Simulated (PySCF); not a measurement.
**Ionisation energy of No⁹⁴⁺ by level of theory**

No⁹⁴⁺ [He] 2s2 2p4 (3P) → No⁹⁵⁺ [He] 2s2 2p3 (4S), as a difference of total energies. Calculation: PySCF 2.14, in an uncontracted even-tempered set (17 s from 87 bohr⁻², ratio 2.2; 10 p from 110 bohr⁻², ratio 2.2; 5 d from 430 bohr⁻², ratio 2.4; 5 f from 650 bohr⁻², ratio 2.4; 4 g from 970 bohr⁻², ratio 2.4); no relativity, point nucleus. Correlated levels: nothing frozen; virtual orbitals above 40 to 60 times the deepest correlated orbital energy dropped. The calculations carry no spin-orbit coupling.

| method | ionisation energy (eV) |
| --- | --- |
| UHF | 31831.2 |
| LDA | 31818.2 |
| PBE | 31834.2 |
| PBE0 | 31833.9 |
| r2SCAN | 31837.5 |
| TPSSh | 31837.5 |
| M06-L | 31836.4 |
| MP2 (all electrons) | 31832.8 |
| SCS-MP2 (all electrons) | 31832.9 |

Spin-orbit coupling is strong in these open shells (close to jj coupling). The scalar numbers leave it out and a first-order estimate fails, so it can dominate the gap to the real levels.

All relativistic terms are absent from these numbers, so their closeness to the reference says little about the methods.

For comparison: 32700 ± 400 eV (theoretical estimate listed by NIST; NIST Atomic Spectra Database, ionization energies).
